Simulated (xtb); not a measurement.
xtb input (GFN2-xTB):

```bash
xtb mol.xyz --gfn 2 --ohess tight --chrg 0 --uhf 1
```
mol.xyz:
```
8

I      1.93006228    -0.77232635    -0.28393323
C     -0.02658315    -0.10529836    -0.06289419
C     -0.40229340     1.06395113     0.47026820
Se    -2.20829123     1.37973087     0.59453131
C     -2.40883452    -0.30171844    -0.21414514
C     -1.14537240    -0.90680909    -0.46727851
H     -3.33941911    -0.67609691    -0.49893853
H     -1.06476421    -1.90878459    -0.97009447
```

End of the output:

```
   ------------------------------------------------------------------------
    298.15    0.710621E-02    0.480707E-01    0.400648E-01    0.800590E-02
   ------------------------------------------------------------------------

         :::::::::::::::::::::::::::::::::::::::::::::::::::::
         ::                  THERMODYNAMIC                  ::
         :::::::::::::::::::::::::::::::::::::::::::::::::::::
         :: total free energy         -16.421956350019 Eh   ::
         ::.................................................::
         :: total energy              -16.429962250958 Eh   ::
         :: zero point energy           0.040964490296 Eh   ::
         :: G(RRHO) w/o ZPVE           -0.032958589358 Eh   ::
         :: G(RRHO) contrib.            0.008005900939 Eh   ::
         :::::::::::::::::::::::::::::::::::::::::::::::::::::

optimized geometry written to: xtbopt.xyz

           -------------------------------------------------
          | TOTAL ENERGY              -16.429962250958 Eh   |
          | TOTAL ENTHALPY            -16.381891547154 Eh   |
          | TOTAL FREE ENERGY         -16.421956350019 Eh   |
          | GRADIENT NORM               0.000546619614 Eh/α |
          | HOMO-LUMO GAP               3.151023977518 eV   |
           -------------------------------------------------

------------------------------------------------------------------------
------------------------------------------------------------------------
 total:
 SCF:
 ANC optimizer:
 analytical hessian:
```
